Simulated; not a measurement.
The numbers below are computed, except where a source is named.
Question: The mean radii <r> (bohr) of the occupied orbitals of an atom or ion are listed with their occupations. Code: a radial shooting solver on a logarithmic mesh with Libxc functionals. Model: non-relativistic Kohn-Sham, PBE, spin-polarised, spherical densities, point nucleus.

orbital  occ.      <r>
1s up       1  0.01527
1s down     1  0.01527
2s up       1  0.06372
2s down     1  0.06372
2p up       3  0.05368
2p down     3  0.05368
3s up       1   0.1576
3s down     1   0.1576
3p up       3   0.1492
3p down     3   0.1492
3d up       5   0.1289
3d down     5   0.1289
4s up       1   0.3309
4s down     1   0.3309
4p up       3   0.3289
4p down     3   0.3288
4d up       5   0.3219
4d down     5   0.3219
4f up       7   0.3025
4f down     7   0.3023
5s up       1   0.6418
5s down     1   0.6418
5p up       3   0.6569
5p down     3   0.6569
5d up       5   0.6896
5d down     3   0.6899

Name the element and its charge. Open shells, if any, are filled with parallel spins first.

Answer: Z = 99, einsteinium, charge +23: Es23+ in [Xe] 4f14 5d8. The 1s radius gives Z: for a bare nucleus <r> = 1.5/Z, 0.01515 bohr for Z = 99, and screening makes it slightly larger (0.01527 here). The occupations add up to 76, and the charge is Z minus that.

Timing: the run behind this took 0.31 s of wall time on one thread (processor not recorded).
